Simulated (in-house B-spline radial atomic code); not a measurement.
Mc³⁺. Computed with a B-spline radial atomic code. Model: all-electron spherical atom, spin shells full or empty, radial basis limit, no spin-orbit coupling, Breit or QED, empty-state partial waves extrapolated as (l+1/2)^-4, RPA, G0W0 and static COHSEX of the highest shell as one setting changes (uncorrelated shells keep exact exchange).

Configuration taken from the isoelectronic series.

Empty levels are discrete states of a finite basis, so the steps are uneven.

Without the two-electron picture change, core correlation of heavy ions comes too large.

Given: element Mc; charge 3; filled core Rn; hamiltonian one-electron scalar X2C; mean-field start r2SCAN; highest l of empty states 9; nuclear rms radius 6.1036 fm; lowest nl shells left uncorrelated 14; highest mean-field shell 7s; box radius 14.14 bohr.

Shell: 5f 7 7, 6d 5 5, 7s 1 1 (electrons up and down).

| highest empty level kept (hartree) | RPA correlation energy (hartree) | G0W0 level (eV) | G0W0 minus most complete (meV) | COHSEX level (eV) | linearised minus solved G0W0 (meV) |
| --- | --- | --- | --- | --- | --- |
| 5.33 | -1.2855 | -48.341 | 556.5 | -49.905 | 0 |
| 10.67 | -1.6505 | -48.588 | 309.1 | -50.488 | 0 |
| 18.67 | -1.9005 | -48.737 | 160.2 | -50.854 | -0.1 |
| 32 | ? | ? | ? | ? | ? |
| 53.33 | -2.2103 | -48.86 | 37.1 | -51.186 | -0.1 |
| 96 | -2.3114 | -48.882 | 15.7 | -51.247 | -0.1 |
| 160 | -2.3513 | -48.892 | 5.3 | -51.28 | -0.1 |
| 320 | -2.3746 | -48.896 | 1.3 | -51.294 | -0.1 |
| 640 | -2.3782 | -48.897 | 0.4 | -51.298 | -0.1 |
| 1333.3 | ? | ? | ? | ? | ? |
| 3200 | -2.3798 | -48.897 | 0 | -51.3 | -0.1 |
| 10667 | -2.3798 | -48.897 | 0 | -51.3 | -0.1 |

Task: What follows for highest empty level kept = 1333.3?

Result: RPA correlation energy -2.3793 hartree; G0W0 level -48.897 eV; G0W0 minus most complete 0.1 meV; COHSEX level -51.299 eV; linearised minus solved G0W0 -0.1 meV.

Task: What follows for highest empty level kept = 32?

Result: RPA correlation energy -2.0748 hartree; G0W0 level -48.825 eV; G0W0 minus most complete 72.8 meV; COHSEX level -51.079 eV; linearised minus solved G0W0 -0.1 meV.

Run times: 12 timed runs behind this took 1 to 1.4 s of wall time each (median 1.2 s), on one thread of Arm Neoverse V2. The hosts were shared with other jobs, which can slow a run.
